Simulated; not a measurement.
`FC1[SiH2]S1` + CH₄ → `CC1[SiH2]S1` + H–F at 500 K and 1 bar (formal exchange of groups at a C–F bond).

Computed with an electronic-structure code on PBE0-D4/def2-TZVP structures; ΔE is electronic, products minus reactants. CBS: MP2 limit from def2 TZ/QZ plus the TZ coupled-cluster correction, frozen cores. This one scheme is used for every species.

| species | CCSD(T)/CBS energy (Eh) | H − E (kJ/mol) | S (J/(mol·K)) |
| --- | --- | --- | --- |
| `FC1[SiH2]S1` | -826.47756 | 131.6 | 344.3 |
| CH₄ | -40.46206 | 135.6 | 206.8 |
| `CC1[SiH2]S1` | -766.56683 | 231.2 | 364.7 |
| H–F | -100.39570 | 39.4 | 188.7 |

H − E and S are ideal-gas, rigid-rotor, harmonic terms from PBE0-D4/def2-TZVP, for one conformer and one mirror image of each species. 1 Eh = 2625.50 kJ/mol, R = 8.31446 J/(mol·K).

Question: By hand: ΔE, ΔH, ΔS and ΔG.

Answer: ΔE = (-766.56683) + (-100.39570) − (-826.47756) − (-40.46206) = -0.02291 Eh = -60.2 kJ/mol. Δ(H − E) = 231.2 + 39.4 − 131.6 − 135.6 = 3.4, so ΔH = -56.8 kJ/mol. ΔS = 364.7 + 188.7 − 344.3 − 206.8 = 2.3 J/(mol·K). ΔG = -56.8 − 500 × (2.3)/1000 = -57.9 kJ/mol.

Question: By hand: the equilibrium constant, and the temperature at which ΔG would vanish if ΔH and ΔS stayed fixed.

Answer: log₁₀ K = −ΔG/(RT ln 10) = 6.0. ΔH and −TΔS have one sign here, so there is no such temperature.

The number of gas molecules stays the same, so ΔS is small and ΔH decides. A doubt of 5 kJ/mol in ΔE shifts log₁₀ K by 0.5 here. Other conformers and mirror images would add mixing entropy, several J/(mol·K) or more a flexible species. These are equilibria of isolated gas molecules and say nothing of rates. Largest T1 diagnostic: 0.014 (customary marks: 0.02 for closed shells, 0.045 for open ones).

ΔS is within the doubt of such terms, so its sign, and with it that verdict, could turn.

Wall-clock times of runs on species here (2 to 10 atoms): PBE0-D4/def2-TZVP relaxation (4 runs), 0.76 to 35 s each; PBE0-D4/def2-TZVP vibrational analysis (4 runs), 1.2 s to 3.2 min each. They ran on 2 threads of Arm Neoverse V1 (where recorded). Some hosts were shared, so the times are rough. The program was a development build.
